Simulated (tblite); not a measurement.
Compound: C6H5FN (doublet state).
Atom-mapped SMILES: `[CH3:1][c:2]1[c:3][cH:4][cH:5][n:6][c:7]1[F:8]` (hydrogens: H9, H10, H11 on C1; H12 on C4; H13 on C5)
Bond orders are those of one Lewis drawing.

Computed with GFN2-xTB (tblite), gas phase: L-BFGS steps from a force-field or distance-geometry start until the largest atomic force falls under 0.01 eV/Å.

The end geometry, which sets the zero of energy:
```
atom  x, y, z in Å
C1     -2.0537   -0.4647    0.1161
C2     -0.5835   -0.2024    0.0581
C3      0.3999   -1.1132    0.3284
C4      1.7335   -0.8287    0.2548
C5      2.0727    0.4726   -0.1207
N6      1.1667    1.3854   -0.3909
C7     -0.0954    1.0674   -0.3078
F8     -0.9790    2.0340   -0.5910
H9     -2.4617   -0.5223   -0.8930
H10    -2.2474   -1.4034    0.6270
H11    -2.5634    0.3450    0.6351
H12     2.5028   -1.5517    0.4704
H13     3.1040    0.7827   -0.2044
```

Task: These geometries come from the run, each turned onto the end geometry. Order them by energy, lowest first.
A.
```
atom  x, y, z in Å
C1     -2.0421   -0.4679    0.1181
C2     -0.5716   -0.1798    0.0580
C3      0.3826   -1.1069    0.3310
C4      1.7173   -0.8396    0.2511
C5      2.0685    0.4869   -0.1225
N6      1.1774    1.4024   -0.4007
C7     -0.0885    1.1095   -0.3205
F8     -1.0012    2.0583   -0.6032
H9     -2.4407   -0.5443   -0.8950
H10    -2.2216   -1.4105    0.6331
H11    -2.5766    0.3128    0.6538
H12     2.4735   -1.5723    0.4702
H13     3.1186    0.7520   -0.1913
```
B.
```
atom  x, y, z in Å
C1     -2.0285   -0.4683    0.1135
C2     -0.5841   -0.1522    0.0497
C3      0.3841   -1.1346    0.3396
C4      1.7262   -0.8178    0.2434
C5      2.0810    0.4572   -0.1124
N6      1.1847    1.4281   -0.4093
C7     -0.1156    1.0998   -0.3175
F8     -1.0033    2.0587   -0.6032
H9     -2.4406   -0.5454   -0.8969
H10    -2.2253   -1.4141    0.6364
H11    -2.5788    0.3146    0.6582
H12     2.4752   -1.5774    0.4720
H13     3.1205    0.7520   -0.1913
```
C.
```
atom  x, y, z in Å
C1     -2.0425   -0.4685    0.1186
C2     -0.5761   -0.1743    0.0565
C3      0.3868   -1.1057    0.3303
C4      1.7185   -0.8315    0.2497
C5      2.0697    0.4759   -0.1202
N6      1.1764    1.4046   -0.4007
C7     -0.0932    1.1014   -0.3182
F8     -0.9966    2.0565   -0.6027
H9     -2.4411   -0.5434   -0.8940
H10    -2.2205   -1.4101    0.6321
H11    -2.5764    0.3141    0.6525
H12     2.4745   -1.5716    0.4699
H13     3.1161    0.7532   -0.1916
```
D.
```
atom  x, y, z in Å
C1     -2.0460   -0.4681    0.1195
C2     -0.5853   -0.1759    0.0574
C3      0.3903   -1.0949    0.3261
C4      1.7235   -0.8261    0.2513
C5      2.0696    0.4704   -0.1211
N6      1.1724    1.3951   -0.3959
C7     -0.0941    1.0881   -0.3144
F8     -0.9809    2.0509   -0.6011
H9     -2.4442   -0.5399   -0.8912
H10    -2.2161   -1.4111    0.6296
H11    -2.5767    0.3197    0.6474
H12     2.4763   -1.5653    0.4678
H13     3.1068    0.7576   -0.1933
```
E.
```
atom  x, y, z in Å
C1     -2.0506   -0.4678    0.1201
C2     -0.5876   -0.1820    0.0592
C3      0.3898   -1.0964    0.3264
C4      1.7244   -0.8273    0.2532
C5      2.0700    0.4721   -0.1222
N6      1.1713    1.3899   -0.3933
C7     -0.0937    1.0822   -0.3121
F8     -0.9717    2.0509   -0.6011
H9     -2.4496   -0.5368   -0.8910
H10    -2.2144   -1.4133    0.6287
H11    -2.5785    0.3259    0.6437
H12     2.4810   -1.5618    0.4667
H13     3.1052    0.7651   -0.1961
```

Result: E (0.004 eV), D (0.008 eV), C (0.021 eV), A (0.046 eV), B (0.187 eV).

In the order of the answer:

| step | E above end (eV) | largest force (eV/Å) | rms force component (eV/Å) | rms distance from end (Å) | rms bond change (Å) | bond most changed (Å) |
| --- | --- | --- | --- | --- | --- | --- |
| 6 | 0.004 | 0.16 | 0.040 | 0.019 | 0.002 | C1–C2 -0.003 |
| 4 | 0.008 | 0.18 | 0.062 | 0.023 | 0.002 | C1–C2 -0.004 |
| 2 | 0.021 | 0.33 | 0.117 | 0.027 | 0.004 | C4–C5 +0.007 |
| 1 | 0.046 | 1.14 | 0.323 | 0.030 | 0.010 | C4–C5 +0.026 |
| 0 | 0.187 | 2.37 | 0.833 | 0.035 | 0.023 | C2–C3 +0.042 |

The cost below is that of the whole relaxation. On Arm Neoverse V2, one thread, on a shared host, this took 0.11 s wall.
